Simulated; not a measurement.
Reactions of BrH$_{3}$Sn, SMILES `[Br][SnH3]`.

Computed with an electronic-structure code on PBE0-D4/def2-TZVP structures; ΔE is electronic, products minus reactants. CCSD(T)/CBS adds triple-zeta CCSD(T) − MP2 to the extrapolated MP2 energy (def2 sets, frozen cores). This one scheme is used for every species. No spin–orbit coupling; open shells (•) take unrestricted orbitals. def2 core potentials past Kr. For Br, Hf, Sn outer-core shells are correlated without core-valence functions, which leaves a few kJ/mol of doubt a bond. Scalar relativity is left out up to krypton. Each species was taken in one conformer, which may not be the lowest. Close contacts that the SMILES don't draw, and that count in the energies: Sn···O 2.65 Å in `CC(=O)[O][SnH3]`.

```csv
reaction,CCSD(T)/CBS(def2) (kJ/mol)
`[Br][SnH3]` + acetic acid → `CC(=O)[O][SnH3]` + HBr,?
`[Br][SnH3]` + `CCS` → `CC[S][SnH3]` + HBr,48
`[Br][SnH3]` + `OC[SiH](F)CF` → `F[CH2][SnH2][Br]` + `OC[SiH2]F`,16
`[Br][SnH3]` + `N[SiH3]` → `[SiH3][NH][SnH3]` + HBr,100
`[Br][SnH3]` + `O=C=N[SiH2]Cl` → `O=C=[N][SnH3]` + `Cl[SiH2]Br`,58
`[Br][SnH3]` + `C[O][Sn]([F])([F])[F]` → `C[O][SnH2][Br]` + `[F][SnH]([F])[F]`,?
`[Br][SnH3]` + `C[S][Hf]([OH])([F])[Cl]` → `C[S][SnH3]` + `[OH][Hf]([F])([Cl])[Br]`,?
`[Br][SnH3]` + `F[C](F)F`• → `[Br][SnH2]`• + trifluoromethane,-144
`[Br][SnH3]` + `C[SiH2]C` → `C[SiH](C)[SnH3]` + HBr,79
`[Br][SnH3]` + `[CH3]`• → `[Br][SnH2]`• + CH₄,-138
```

Fill in the missing values. (Estimate.)

The program gave: `[Br][SnH3]` + acetic acid → `CC(=O)[O][SnH3]` + HBr: +57.2 kJ/mol; `[Br][SnH3]` + `C[O][Sn]([F])([F])[F]` → `C[O][SnH2][Br]` + `[F][SnH]([F])[F]`: -18.8 kJ/mol; `[Br][SnH3]` + `C[S][Hf]([OH])([F])[Cl]` → `C[S][SnH3]` + `[OH][Hf]([F])([Cl])[Br]`: -30.1 kJ/mol.

Largest T1 diagnostic: 0.016, for `CC(=O)[O][SnH3]`.

Wall times of runs on species here (2 to 14 atoms): PBE0-D4/def2-TZVP relaxation (27 runs), 0.85 s to 1.9 min each on 2 to 4 threads, plus one NVIDIA H100 GPU for 2 of the runs; PBE0-D4/def2-TZVP vibrational analysis (24 runs), 1.7 s to 4.3 min each on 2 to 4 threads. They ran on various AMD EPYC, Arm Neoverse and Intel Xeon processors (where recorded). Some hosts and some GPUs were shared, so the times are rough. The program was a development build.
